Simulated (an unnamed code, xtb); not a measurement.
# C3H7GeNS: which of two isomers lies lower

Structure I is `N#CCC[S][GeH3]`, a singlet and structure II is `C[C@H](C#N)[GeH2][SH]`, a singlet. Both are isolated molecules in the gas phase, relaxed with B3LYP-D3(BJ)/def2-SVP; each stands in its lowest conformer found.

I (Å):

```xyz
13

C     1.3736    2.8159    0.8698
C     0.7312    1.5314    1.1511
C     0.2093    0.8633   -0.1291
Ge   -1.2045   -1.4154   -1.7240
N     1.8761    3.8287    0.6179
S    -0.5785   -0.7401    0.3226
H    -0.0978    1.6946    1.8593
H     1.4572    0.8721    1.6546
H     1.0407    0.6906   -0.8287
H    -0.5246    1.5179   -0.6224
H     0.0375   -1.5531   -2.6288
H    -2.1770   -0.3865   -2.3368
H    -1.8925   -2.7736   -1.5151
```

II (Å):

```yaml
atoms:
  - { symbol: C, position_ang: [1.4918, 0.4753, 1.4670] }
  - { symbol: C, position_ang: [0.0143, 0.7118, 1.1112] }
  - { symbol: C, position_ang: [-0.5234, -0.3125, 0.2284] }
  - { symbol: Ge, position_ang: [-0.2434, 2.4668, 0.1702] }
  - { symbol: N, position_ang: [-0.9291, -1.0827, -0.5395] }
  - { symbol: S, position_ang: [0.8488, 2.3494, -1.7790] }
  - { symbol: H, position_ang: [1.8448, 1.2552, 2.1582] }
  - { symbol: H, position_ang: [1.6326, -0.5037, 1.9499] }
  - { symbol: H, position_ang: [2.1173, 0.5090, 0.5626] }
  - { symbol: H, position_ang: [-0.6078, 0.7492, 2.0216] }
  - { symbol: H, position_ang: [0.4352, 3.5832, 0.9842] }
  - { symbol: H, position_ang: [-1.7505, 2.7232, -0.0183] }
  - { symbol: H, position_ang: [0.1539, 1.2614, -2.1920] }
```

Runs give these differences E(II) − E(I): GFN2-xTB −18.6 kJ/mol; HF/STO-3G −10.5 kJ/mol (at GFN2-xTB geometries); r2SCAN-D4/def2-SVP −50.6 kJ/mol (at GFN2-xTB geometries).

**Question.** Estimate E(II) − E(I) at the level CCSD(T)/def2-SVP + ΔMP2/def2-TZVPP.

**Answer.** Calculated at CCSD(T)/def2-SVP + ΔMP2/def2-TZVPP: E(II) − E(I) = −51.6 kJ/mol, so structure II lies lower.

How the difference moves with the method:

```json
{"level": "GFN2-xTB", "geometry": "GFN2-xTB", "E(II) − E(I) (kJ/mol)": "−18.6", "departure from the last row (kJ/mol)": "+33.0", "job, with rough time for the two": "optimisation"}
{"level": "HF/STO-3G", "geometry": "GFN2-xTB", "E(II) − E(I) (kJ/mol)": "−10.5", "departure from the last row (kJ/mol)": "+41.1", "job, with rough time for the two": "single point, 1.1 s"}
{"level": "r2SCAN-D4/def2-SVP", "geometry": "GFN2-xTB", "E(II) − E(I) (kJ/mol)": "−50.6", "departure from the last row (kJ/mol)": "+1.0", "job, with rough time for the two": "single point, 5.1 s"}
{"level": "B3LYP-D3(BJ)/def2-SVP", "geometry": "B3LYP-D3(BJ)/def2-SVP", "E(II) − E(I) (kJ/mol)": "−49.1", "departure from the last row (kJ/mol)": "+2.5", "job, with rough time for the two": "optimisation, 2 min"}
{"level": "HF/def2-SVP", "geometry": "B3LYP-D3(BJ)/def2-SVP", "E(II) − E(I) (kJ/mol)": "−40.9", "departure from the last row (kJ/mol)": "+10.7", "job, with rough time for the two": "part of the CCSD(T) run"}
{"level": "MP2/def2-SVP", "geometry": "B3LYP-D3(BJ)/def2-SVP", "E(II) − E(I) (kJ/mol)": "−51.6", "departure from the last row (kJ/mol)": "0.0", "job, with rough time for the two": "part of the CCSD(T) run"}
{"level": "CCSD(T)/def2-SVP", "geometry": "B3LYP-D3(BJ)/def2-SVP", "E(II) − E(I) (kJ/mol)": "−47.2", "departure from the last row (kJ/mol)": "+4.4", "job, with rough time for the two": "single point"}
{"level": "CCSD(T)/def2-SVP + ΔMP2/def2-TZVPP", "geometry": "B3LYP-D3(BJ)/def2-SVP", "E(II) − E(I) (kJ/mol)": "−51.6", "departure from the last row (kJ/mol)": "", "job, with rough time for the two": "single point, 2 min"}
```

As drawn, II has 1 C–Ge, 1 S–H in place of 1 C–S, 1 Ge–H.

None of the levels shown reverses the order. The largest departure from CCSD(T)/def2-SVP + ΔMP2/def2-TZVPP is that of HF/STO-3G, 41.1 kJ/mol. The last row adds to CCSD(T) the change of the MP2 difference between the two basis sets, here −4.4 kJ/mol.

With thermal terms from frequencies at re-optimised GFN2-xTB minima (ideal gas, soft modes damped towards free rotors, one conformer each, 298.15 K, 1 atm): the zero-point term adds −2.1 kJ/mol; ΔH is −52.8 and ΔG −52.2 kJ/mol.

The correlated steps freeze 18 core orbitals; the filled d shell of Ge is correlated, in a basis made for valence electrons. Mirror images aren't counted in ΔG. Run with the unnamed code, xtb 6.7.1; the last row on 2 threads of Intel(R) Xeon(R) Processor @ 2.70GHz on a shared host.
